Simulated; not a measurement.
Values are calculated unless marked as measured or tabulated.
Q: Code: a radial shooting solver on a logarithmic mesh with Libxc functionals. Model: scalar-relativistic Kohn-Sham, PBE, spin-polarised, spherical densities, finite nucleus; open shells are filled with parallel spins first (spin-orbit coupling, left out, can overturn this in heavy ions); Fermi nuclear charge, rms radius of each element as measured or else 0.836 A^(1/3) + 0.57 fm. Response by self-consistent Sternheimer equations with the Hartree and adiabatic LDA kernel, the relativistic mass of each level held fixed and spin-orbit coupling left out. For heavy and open-shell atoms this level of theory can miss by tens of per cent. Rank Au2+, Am, Ni+, Fm+, Bi+, Ac3+, Gd, Pm3+ (NIST ground configurations) by static dipole polarisability, largest first.

A: Am 147.3, Gd 147.2, Fm+ 48.16, Bi+ 27.86, Ac3+ 10.05, Ni+ 9.612, Au2+ 8.925, Pm3+ 6.688 bohr^3.

Time and hardware: 8 timed runs behind this needed 1.3 to 4.4 s of wall time each (median 3.5 s), on one thread (processor not recorded).
